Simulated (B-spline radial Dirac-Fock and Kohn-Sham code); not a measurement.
**Core and valence levels of Og**

System: neutral oganesson, [Rn] 5f14 6d10 7s2 7p6 (predicted ground configuration); nuclear rms radius 6.1352 fm (A = 295).

The run's input, task.json:

```json
{"items": [{
  "Z": 118,
  "q": 0,
  "cfg": [[1, 0, 2], [2, 0, 2], [2, 1, 6], [3, 0, 2], [3, 1, 6], [3, 2, 10], [4, 0, 2], [4, 1, 6], [4, 2, 10], [4, 3, 14], [5, 0, 2], [5, 1, 6], [5, 2, 10], [5, 3, 14], [6, 0, 2], [6, 1, 6], [6, 2, 10], [7, 0, 2], [7, 1, 6]],
  "A": 295,
  "rrms": 6.1352,
  "do": ["binding"],
  "screen": [8, 0]
}]}
```

Command: `python xray_run.py task.json out`

Ground-state iterations (step, energy in Ha, error):

```
  1 -54793.56717379 1.13e+01
  2 -54805.69876889 6.02e-01
  3 -54806.35189767 2.39e-01
  4 -54806.41671230 1.02e-01
  5 -54806.42595831 1.79e-02
  6 -54806.42676130 2.19e-03
  7 -54806.42679281 2.77e-04
  8 -54806.42679544 8.96e-05
  9 -54806.42679600 3.60e-05
 10 -54806.42679604 2.81e-06
 11 -54806.42679604 4.23e-07
```

The computed values come from a radial atomic solver: relaxed Dirac-Fock hole states (ΔSCF) with Breit and QED corrections and a finite nucleus. Electron correlation is not included. Energies are counted from the vacuum level.

All terms are in eV, carry their sign (relaxation lowers the binding energy) and add up to the binding energy; ⟨r⟩ is the mean radius of the orbital in the initial state.

| subshell | −ε (Koopmans) | relaxation | Breit | QED | binding energy | ⟨r⟩ (bohr) |
| --- | --- | --- | --- | --- | --- | --- |
| K | 222731.7 | -142.85 | -1215.97 | -643.13 | 220729.8 | 0.009 |
| L1 | 46770.4 | -83.18 | -178.63 | -127.65 | 46380.9 | 0.036 |
| L2 | 45761.7 | -92.75 | -301.66 | -34.07 | 45333.2 | 0.027 |
| L3 | 30981.4 | -76.93 | -116.16 | -19.69 | 30768.6 | 0.042 |
| M1 | 12821.6 | -49.18 | -39.67 | -27.27 | 12705.5 | 0.097 |
| M2 | 12292.1 | -51.98 | -65.91 | -7.53 | 12166.6 | 0.089 |
| M3 | 8662.3 | -43.66 | -23.81 | -6.18 | 8588.7 | 0.115 |
| M4 | 7800.2 | -48.61 | -24.22 | 1.40 | 7728.7 | 0.098 |
| M5 | 7229.4 | -46.38 | -16.09 | 0.26 | 7167.2 | 0.104 |
| N1 | 3836.1 | -26.35 | -10.60 | -7.77 | 3791.4 | 0.208 |
| N2 | 3565.2 | -27.04 | -17.65 | -1.89 | 3518.7 | 0.203 |
| N3 | 2504.1 | -22.66 | -5.23 | -1.67 | 2474.5 | 0.249 |
| N4 | 2075.3 | -23.55 | -4.85 | 0.47 | 2047.3 | 0.239 |
| N5 | 1914.3 | -22.51 | -2.71 | 0.17 | 1889.3 | 0.251 |
| N6 | 1354.9 | -24.46 | -1.02 | 0.62 | 1330.0 | 0.230 |
| N7 | 1307.3 | -23.90 | -0.04 | 0.45 | 1283.8 | 0.236 |
| O1 | 1085.3 | -13.41 | -2.84 | -2.30 | 1066.8 | 0.410 |
| O2 | 957.4 | -13.32 | -4.75 | -0.48 | 938.8 | 0.414 |
| O3 | 643.9 | -10.88 | -1.03 | -0.42 | 631.6 | 0.500 |
| O4 | 453.4 | -10.44 | -0.81 | 0.19 | 442.4 | 0.523 |
| O5 | 410.1 | -9.90 | -0.25 | 0.10 | 400.0 | 0.547 |
| O6 | 177.2 | -9.01 | 0.22 | 0.19 | 168.6 | 0.607 |
| O7 | 167.1 | -8.76 | 0.43 | 0.15 | 158.9 | 0.620 |
| P1 | 244.5 | -5.82 | -0.61 | -0.60 | 237.5 | 0.812 |
| P2 | 192.6 | -5.55 | -1.05 | -0.09 | 185.9 | 0.852 |
| P3 | 114.7 | -4.04 | -0.10 | -0.06 | 110.5 | 1.060 |
| P4 | 48.00 | -3.29 | -0.02 | 0.06 | 44.75 | 1.265 |
| P5 | 40.62 | -2.99 | 0.07 | 0.04 | 37.74 | 1.341 |
| Q1 | 35.29 | -1.43 | -0.08 | -0.11 | 33.68 | 1.837 |
| Q2 | 20.12 | -1.30 | -0.13 | -0.01 | 18.69 | 2.073 |
| Q3 | 8.32 | -0.51 | 0.01 | 0.00 | 7.81 | 2.967 |

For the deepest level, K (1s), the Breit terms make up -0.551 % of the binding energy, QED -0.291 % and orbital relaxation -0.065 %.

Spin-orbit splittings: 2p 14564.6 eV, 3p 3578.0 eV, 3d 561.5 eV, 4p 1044.1 eV, 4d 158.1 eV, 4f 46.23 eV, 5p 307.3 eV, 5d 42.33 eV.
